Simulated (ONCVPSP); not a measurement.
potassium (K): ONCV pseudisation with PBE, scalar-relativistic reference atom.

Input for ONCVPSP 4.0.1:

```
# ATOM AND REFERENCE CONFIGURATION
# atsym  z   nc   nv     iexc    psfile
  K 19.00    3    3        4      upf
#
#   n    l    f
    1    0    2.00
    2    0    2.00
    2    1    6.00
    3    0    2.00
    3    1    6.00
    4    0    1.00
#
# PSEUDOPOTENTIAL AND OPTIMIZATION
# lmax
    2
#
#   l,   rc,      ep,       ncon, nbas, qcut
    0    0.45    0.00    4    9   33.20
    1    1.65    0.00    4    9    9.90
    2    1.50    0.47    3    6    7.10
#
# LOCAL POTENTIAL
# lloc, lpopt,  rc(5),   dvloc0
    4    3    0.40    2.00
#
# VANDERBILT-KLEINMAN-BYLANDER PROJECTORs
# l, nproj, debl
    0    2    3.60
    1    2    3.80
    2    2    3.10
#
# MODEL CORE CHARGE
# icmod, fcfact, rcfact
    3    5.25    1.20
#
# LOG DERIVATIVE ANALYSIS
# epsh1, epsh2, depsh
   -3.00    5.00    0.02
#
# OUTPUT GRID
# rlmax, drl
    6.00    0.01
#
# TEST CONFIGURATIONS
# ncnf
    4
# nvcnf
#   n    l    f
    3
    3    0    2.00
    3    1    6.00
    4    0    0.00
#
    3
    3    0    2.00
    3    1    6.00
    4    0    0.50
#
    4
    3    0    2.00
    3    1    6.00
    4    0    0.00
    4    1    1.00
#
    3
    3    0    2.00
    3    1    5.00
    4    0    1.00
#
```

Command:

```bash
oncvpsp.x < K.dat > K.out
```

The program printed (shortened: citation, most of the input echo, consistency checks and plot data are left out):

```
[... start of the log left out ...]
         0.00100     0.02721       22.65
         0.00010     0.00272       49.76
         0.00001     0.00027       88.54

Calculating optimized projector #   2

 for l=   2

    Fraction of norm inside rc  0.129708
    Optimizing pswf for qcut=   7.10 a_B^-1,  ecut=  25.23 Ha
    Residual kinetic energy error=  1.14D-02 Ha

    Energy error per electron        Cutoff
         Ha          eV             Ha
         0.01000     0.27211       25.71
         0.00100     0.02721       62.30
         0.00010     0.00272       83.62
         0.00001     0.00027      140.44

Construct Vanderbilt / Kleinmman-Bylander projectors

B matrix Hermiticity error, ll=   0
   1   2    3.2797E-05

  Orthonormal projector coefficients  9.5572E+01  1.1350E+01

B matrix Hermiticity error, ll=   1
   1   2   -2.6119E-04

  Orthonormal projector coefficients  1.3117E+01  9.4144E-01

B matrix Hermiticity error, ll=   2
   1   2    1.0069E-04

  Orthonormal projector coefficients -1.6645E+01 -4.1164E+00
oncvpsp: lschvkbb ERROR   1   0 100
```

The run stopped because the bound-state solver with the separable projectors failed.

The run took about 2.7 s on one core of a shared server CPU.
